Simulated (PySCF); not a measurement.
Match the calculated data to a structure.

All candidates are C4H5ClN2Si.

| technique | computed result |
| --- | --- |
| Rotational structure | rotational constants A, B, C: 5.630, 0.699, 0.626 GHz [GFN2-xTB] |
| Dipole | 4.07 D [PBE0/def2-SVPD] |
| UV, strongest line | among the 8 lowest singlet transitions: S5/S6 at 5.87 eV (211 nm, f = 0.288 summed over these states) [TDDFT PBE0/def2-SVPD] |
| Triplet | lowest triplet excitation (Tamm–Dancoff): 2.63 eV [TDA PBE0/def2-SVPD] |
| Polarisability | 101.3 au [PBE0/def2-SVPD] |
| NMR, other nuclei | isotropic shieldings of nuclei other than C and H, by class: -230 (1 N), -188 (1 N), 420 (1 Si), 662 (1 Cl) ppm [GIAO PBE0/pcSseg-1] |
| 13C NMR | chemical shifts (computed TMS as zero) by class: 167.4 (1 C), 165.4 (1 C), 138.2 (1 C), 130.6 (1 C) ppm [GIAO PBE0/pcSseg-1] |
| UV, first state | lowest singlet excitation: 3.41 eV (364 nm, f = 0.003) [TDDFT PBE0/def2-SVPD] |
| 1H NMR | chemical shifts (computed TMS as zero) by class: 7.66 (1 H), 7.39 (1 H), 4.71 (3 H) ppm [GIAO PBE0/pcSseg-1] |

Gas-phase values; electronic properties from PySCF, density fitting. Levels stand in brackets. Geometry: GFN2-xTB; no solvent, vibrations or thermal averaging. GFN2-xTB frequencies show an imaginary mode (24i cm⁻¹), so this geometry is no minimum at that level. NMR values are class means; diastereotopic atoms form classes of their own.

**Question.** Which candidate is it?
A. `[SiH3]c1ccc(Cl)nn1`
B. `N#C[SiH](C#N)CCCl`
C. `N#CC[SiH](Cl)CC#N`
D. `[H]/N=C\C(=C\C#N)[SiH2]Cl`

**Answer.** A. It is `[SiH3]c1ccc(Cl)nn1`. Numbering: `[SiH3:1][c:2]1[cH:3][cH:4][c:5]([Cl:6])[n:7][n:8]1`. Its formula, C4H5ClN2Si, gives 4 degrees of unsaturation: 1 ring and 3 π bonds in the structure found (Kekulé form). 4 carbons fall into 4 classes; from least to most shielded: aromatic C–Cl carbon [C5] (167.4 ppm), substituted aromatic carbon [C2] (165.4 ppm), aromatic CH carbon [C3] (138.2 ppm), aromatic CH carbon [C4] (130.6 ppm). Hydrogen classes from least to most shielded: 1 H on an aromatic CH carbon, C3 (7.66 ppm), 1 H on an aromatic CH carbon, C4 (7.39 ppm), 3 H on an SiH3 silicon, Si1 (4.71 ppm). The other shieldings belong to: -230 ppm, pyridine-type nitrogen [N8]; -188 ppm, pyridine-type nitrogen [N7]; 420 ppm, SiH3 silicon [Si1]; 662 ppm, aryl chlorine [Cl6]. S1 is mainly HOMO→LUMO (weight 0.99); the largest Löwdin shares of the orbital it empties are 0.43 on a pyridine-type nitrogen, 0.33 on a pyridine-type nitrogen, 0.08 on the substituted aromatic carbon and 0.07 on the aromatic C–Cl carbon, of the orbital it fills 0.22 on a pyridine-type nitrogen, 0.21 on an aromatic CH carbon, 0.18 on an aromatic CH carbon and 0.17 on a pyridine-type nitrogen. By its constants the optimised geometry is an asymmetric top.

The others, at the same levels:
- `N#C[SiH](C#N)CCCl` fails: it has 3 carbon classes against 4; its computed 13C shifts are 120.4 (2 C), 47.4 (1 C), 23.2 (1 C) ppm, 1H shifts are 5.04 (1 H), 4.08 (2 H), 1.77 (2 H) ppm and rotational constant A is 2.189 GHz (against 5.630 GHz).
- `[H]/N=C\C(=C\C#N)[SiH2]Cl` fails: its computed 13C shifts are 172.7 (1 C), 169.4 (1 C), 122.2 (1 C), 120.9 (1 C) ppm, 1H shifts are 11.76 (1 H), 8.56 (1 H), 6.09 (1 H), 5.38 (2 H) ppm and lowest singlet excitation is 3.77 eV (329 nm, f = 0.002) (against 3.41 eV).
- `N#CC[SiH](Cl)CC#N` fails: it has 2 carbon classes against 4; its computed 13C shifts are 119.1 (2 C), 4.6 (2 C) ppm, 1H shifts are 5.32 (1 H), 2.24 (2 H), 2.07 (2 H) ppm and rotational constant A is 1.652 GHz (against 5.630 GHz).

Each candidate is one conformer, not necessarily the lowest. Dipoles, sizes and rotational constants follow the conformer. The torsions of the flexible species, by atom-mapped SMILES:
- `[N:1]#[C:2][SiH:3]([C:4]#[N:5])[CH2:6][CH2:7][Cl:8]`: C2–Si3–C6–C7 47°, Si3–C6–C7–Cl8 50°
- `[H]/[N:6]=[CH:5]\[C:4](=[CH:3]\[C:2]#[N:1])[SiH2:7][Cl:8]`: C3–C4–C5–N6 -39°, C3–C4–Si7–Cl8 -86°
- `[N:1]#[C:2][CH2:3][SiH:4]([Cl:5])[CH2:6][C:7]#[N:8]`: C2–C3–Si4–Cl5 65°, C3–Si4–C6–C7 -60°

Time and hardware: 8 timed runs behind this (inputs of 13 atoms) took 29 s to 1.7 min of wall time each (median 60 s), on one thread of various Arm Neoverse and Intel Xeon processors. Of these: PBE0/pcSseg-1 NMR shielding (4 runs), 29 to 61 s each; TDDFT PBE0/def2-SVPD (2 runs), 70 to 97 s each. The times give a sense of scale, and aren't a controlled comparison. The hosts were shared with other jobs, which can slow a run.
